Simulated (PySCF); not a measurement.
Here is a job for PySCF.
```python
from pyscf import gto, scf, dft, solvent

mol = gto.Mole()
mol.atom = '''
    B    -0.910301    0.299365    0.342180
    As    0.890995   -0.326772   -0.389021
    H     1.448413   -0.508935    0.989181
    H     1.459382    1.073461   -0.421141
    F    -1.599554   -0.567285    1.088739
    O    -1.532572    1.462013    0.143353
    H    -1.102572    2.131583   -0.386738
'''
mol.basis = '6-31g'
mol.charge = 0
mol.spin = 0
mol.verbose = 4
mol.build()

mf = dft.RKS(mol)
mf.xc = 'pbe0'
mf = mf.PCM()
mf.with_solvent.method = 'IEF-PCM'
mf.with_solvent.eps = 8.93
mf.kernel()
mf.analyze()
```

Task: What does this run give for the dipole moment, nuclear repulsion energy, HOMO-LUMO gap, number of basis functions, total energy, HOMO energy?

Result: 
```yaml
dipole_moment: 3.48 D
nuclear_repulsion_energy: 237.2111 Eh
HOMO-LUMO gap: 7.85 eV
number_of_basis_functions: 60
total_energy: -2436.793042 Ha
HOMO energy: -7.49 eV
```

Task: Roughly what does it cost on one core?

Result: very roughly 23 core-seconds.
